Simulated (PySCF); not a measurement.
C5H5BF2NO (charge +1).
SMILES: `Nc1cc[o+]c(B(F)F)c1`

Method: PySCF, PBE0-D3(BJ)/def2-SVP geometry optimisation, gas phase.

Take the most abundant isotopes and a rigid rotor. 

Task: What are A, B and C (MHz)?

Result: Ia = 191.69, Ib = 576.24, Ic = 767.79 u·Å²; 505379 MHz·u·Å²/I gives A = 2636, B = 877.0, C = 658.2 MHz.

Task: Classify the top.

Result: An asymmetric top. Ray's parameter κ = (2B − A − C)/(A − C) = -0.779; −1 is the prolate and +1 the oblate limit.

Task: Is it planar, by Δ = Ic − Ia − Ib?

Result: Not planar: Δ = Ic − Ia − Ib = -0.14 u·Å². For a rigid frame Δ = −2 Σ m c², so Σ m c² = 0.07 u·Å² lies off the ab plane: 0.00 from hydrogen and 0.07 from heavier atoms. The atom farthest from that plane is 0.04 Å away.

Task: Give the coordinates in the principal-axis frame, origin at the centre of mass.

Result: The sense of each axis is arbitrary; atoms in the order of the calculation.
```csv
atom,mass (u),a (Å),b (Å),c (Å)
N1,14.003,-2.926,-1.407,0.023
C2,12.000,-1.963,-0.503,0.006
C3,12.000,-2.234,0.895,-0.003
C4,12.000,-1.192,1.770,-0.016
O5,15.995,0.072,1.379,-0.017
C6,12.000,0.387,0.076,-0.011
B7,11.009,1.942,-0.242,0.000
F8,18.998,2.806,0.725,0.042
F9,18.998,2.302,-1.496,-0.029
C10,12.000,-0.584,-0.880,-0.004
H11,1.008,-2.720,-2.400,0.031
H12,1.008,-3.905,-1.139,0.033
H13,1.008,-3.255,1.282,0.000
H14,1.008,-1.297,2.857,-0.025
H15,1.008,-0.284,-1.930,-0.001
```

Task: List the rotational levels J(Ka,Kc) to J = 3 (MHz).

Result: Above 0(0,0):
J = 1: 1(0,1) 1535, 1(1,1) 3295, 1(1,0) 3514
J = 2: 2(0,2) 4587, 2(1,2) 6146, 2(1,1) 6803, 2(2,1) 12081, 2(2,0) 12100
J = 3: 3(0,3) 9117, 3(1,3) 10413, 3(1,2) 11724, 3(2,2) 16687, 3(2,1) 16782, 3(3,1) 26043, 3(3,0) 26044

Task: Which types of transition are allowed, and where do some lines up to J = 3 fall?

Result: The dipole components (about the centre of mass, as the species is charged) are |μa| = 8.80 D, |μb| = 1.07 D, |μc| = 0.03 D. Intensities carry the squares of the components, which stand as 1.00 : 0.01 : 0.00 (a : b : c). Some lines, for components of 0.1 D or more:

| type | branch | J(Ka,Kc) | MHz | lower level (cm⁻¹) |
| --- | --- | --- | --- | --- |
| a | Q | 2(1,1) ← 2(1,2) | 656 | 0.205 |
| b | R | 2(0,2) ← 1(1,1) | 1292 | 0.110 |
| a | R | 1(0,1) ← 0(0,0) | 1535 | 0.000 |
| a | R | 2(0,2) ← 1(0,1) | 3051 | 0.051 |
| a | R | 2(1,1) ← 1(1,0) | 3289 | 0.117 |
| a | R | 3(2,2) ← 2(2,1) | 4606 | 0.403 |
| b | R | 2(1,2) ← 1(0,1) | 4611 | 0.051 |
| a | R | 3(2,1) ← 2(2,0) | 4681 | 0.404 |
| a | R | 3(1,2) ← 2(1,1) | 4921 | 0.227 |
| b | R | 2(2,1) ← 1(1,0) | 8568 | 0.117 |

Whether it is a minimum is left open (no frequencies). These are rigid-rotor constants of the computed structure; measured ground-state constants (B0) also hold zero-point vibration. Quadrupole hyperfine structure (11B, 14N) is left out.

Shape of the structure used: `[NH2:1][c:2]1[cH:3][cH:4][o+:5][c:6]([B:7]([F:8])[F:9])[cH:10]1`: O5–C6–B7–F8 2°, H–N1–C2–C3 180°, H–N1–C2–C3 0°.

The PBE0-D3(BJ)/def2-SVP geometry optimisation behind this (15 atoms in its input) took 2 min on one thread of Arm Neoverse V2, with a peak memory of 0.9 GiB. The host was shared with other jobs, which can slow a run.
